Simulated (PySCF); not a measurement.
Ionising KAt

PBE; PySCF, scalar-relativistic core potentials, basis sets K def2-SVP, At def2-SVP with ECP60. Neutral (UKS): singlet (closed shell), Re = 3.166 Å, ωe = 165 cm⁻¹, De = 3.09 eV, HOMO -4.12 eV, LUMO -2.08 eV.

KAt⁺ (UKS): doublet (π ↑), Re = 3.708 Å, ωe = 74.5 cm⁻¹. The energies at the minima are -862.20669 hartree for KAt and -861.94224 for KAt⁺.

Problem. Work out the adiabatic ionisation energy, without and with harmonic zero-point energies (1 hartree = 27.2114 eV, 1 eV = 8065.5 cm⁻¹), and the change of the bond length.

Solution. At PBE: 0.26445 hartree = 7.196 eV between the minima; the zero-point term (74.5 − 165.0)/2 cm⁻¹ = -0.006 eV makes it 7.190 eV. Re changes by +54.2 pm against the neutral. Minus the HOMO energy is 4.12 eV, -3.08 eV from the value between the minima; self-interaction puts the Kohn–Sham level too high, less so with exact exchange. The electron leaves a π orbital, and the ion is left as a loose complex of an ion and an atom.

These are scalar-relativistic numbers at best; spin–orbit coupling would shift them, the dissociation energy most. Counting both spins, an empty level lies below a filled one in some of these solutions, because spin and occupation are held. States were picked by a PBE0 search and need not be the measured ground states.
